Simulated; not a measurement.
Ionisation ladder of bismuth, from Bi44+ to Bi65+. Each ion is in the ground configuration listed by NIST, and IE = E(next ion) - E(this ion). All-electron calculation, Dirac Kohn-Sham, PBE, spin-unpolarised, spherical densities, point nucleus; open shells are shared between the two j in proportion to 2j + 1. Program: a radial shooting solver on a logarithmic mesh with Libxc functionals.

| species | configuration | E (hartree) | IE, Delta-SCF (eV) | -e(HOMO) (eV) | HOMO | <r> HOMO (bohr) | IE, NIST (eV) | kind | error (eV) |
|---|---|---|---|---|---|---|---|---|---|
| Bi44+ | [Kr] 4d3 | -20295.9138 | 2237.0 | 2190.3 | 4d5/2 | 0.358 | 2253 | theory | -16.0 |
| Bi45+ | [Kr] 4d2 | -20213.7069 | 2302.0 | 2254.9 | 4d5/2 | 0.356 | 2321 | theory | -19.0 |
| Bi46+ | [Kr] 4d1 | -20129.1101 | 2367.5 | 2319.9 | 4d5/2 | 0.353 | 2385 | theory | -17.5 |
| Bi47+ | [Kr] | -20042.1045 | 2704.2 | 2612.9 | 4p3/2 | 0.358 | 2641 | theory | +63.2 |
| Bi48+ | [Ar] 3d10 4s2 4p5 | -19942.7256 | 2770.1 | 2677.9 | 4p3/2 | 0.356 | 2703 | theory | +67.1 |
| Bi49+ | [Ar] 3d10 4s2 4p4 | -19840.9277 | 2836.1 | 2743.1 | 4p3/2 | 0.355 | 2771 | theory | +65.1 |
| Bi50+ | [Ar] 3d10 4s2 4p3 | -19736.7019 | 2902.4 | 2808.6 | 4p3/2 | 0.353 | 2835 | theory | +67.4 |
| Bi51+ | [Ar] 3d10 4s2 4p2 | -19630.0409 | 2968.8 | 2874.2 | 4p3/2 | 0.351 | 3078 | theory | -109.2 |
| Bi52+ | [Ar] 3d10 4s2 4p1 | -19520.9400 | 3035.3 | 2939.9 | 4p3/2 | 0.349 | 3151 | theory | -115.7 |
| Bi53+ | [Ar] 3d10 4s2 | -19409.3950 | 3347.6 | 3313.3 | 4s1/2 | 0.332 | 3329 | theory | +18.6 |
| Bi54+ | [Ar] 3d10 4s1 | -19286.3738 | 3416.7 | 3382.0 | 4s1/2 | 0.330 | 3402 | semi-emp. | +14.9 |
| Bi55+ | [Ar] 3d10 | -19160.8111 | 5648.4 | 5525.8 | 3d5/2 | 0.154 | 5599 | theory | +49.4 |
| Bi56+ | [Ar] 3d9 | -18953.2347 | 5799.7 | 5675.6 | 3d5/2 | 0.153 | 5740 | theory | +59.7 |
| Bi57+ | [Ar] 3d8 | -18740.0979 | 5952.5 | 5826.8 | 3d5/2 | 0.152 | 5892 | theory | +60.5 |
| Bi58+ | [Ar] 3d7 | -18521.3468 | 6106.7 | 5979.5 | 3d5/2 | 0.151 | 6054 | theory | +52.7 |
| Bi59+ | [Ar] 3d6 | -18296.9279 | 6262.4 | 6133.6 | 3d5/2 | 0.150 | 6208 | theory | +54.4 |
| Bi60+ | [Ar] 3d5 | -18066.7887 | 6419.5 | 6289.1 | 3d5/2 | 0.149 | 6358 | theory | +61.5 |
| Bi61+ | [Ar] 3d4 | -17830.8777 | 6577.9 | 6446.0 | 3d5/2 | 0.148 | 6648 | theory | -70.1 |
| Bi62+ | [Ar] 3d3 | -17589.1445 | 6737.7 | 6604.2 | 3d5/2 | 0.147 | 6804 | theory | -66.3 |
| Bi63+ | [Ar] 3d2 | -17341.5400 | 6898.7 | 6763.8 | 3d5/2 | 0.146 | 6977 | theory | -78.3 |
| Bi64+ | [Ar] 3d1 | -17088.0166 | 7061.0 | 6924.6 | 3d5/2 | 0.145 | 7137 | theory | -76.0 |
| Bi65+ | [Ar] | -16828.5289 | 7803.6 | 7525.1 | 3p3/2 | 0.164 | 7580 | theory | +223.6 |

Reference values: NIST Atomic Spectra Database (exp. = measured, semi-emp. = semi-empirical, theory = theoretical value adopted there). Errors are taken from the NIST values before rounding. The ionisation energy per charge of the ion left behind rises most, in proportion, at Bi55+ ([Ar] 3d10), from 62.122 to 100.87 eV. Spin polarisation and multiplet splitting are left out, so open shells lie too high by an amount that depends on their filling. Sharing an open shell by 2j + 1 raises it above the true ground level by a part of the spin-orbit splitting, which enters the differences from NIST.

Beside tabulated values, note that spin-unpolarised runs miss the spin-polarisation part of the exchange energy of open shells.

Time and hardware: 23 timed runs behind this needed 0.05 to 0.09 s of wall time each (median 0.07 s), on one thread (processor not recorded).
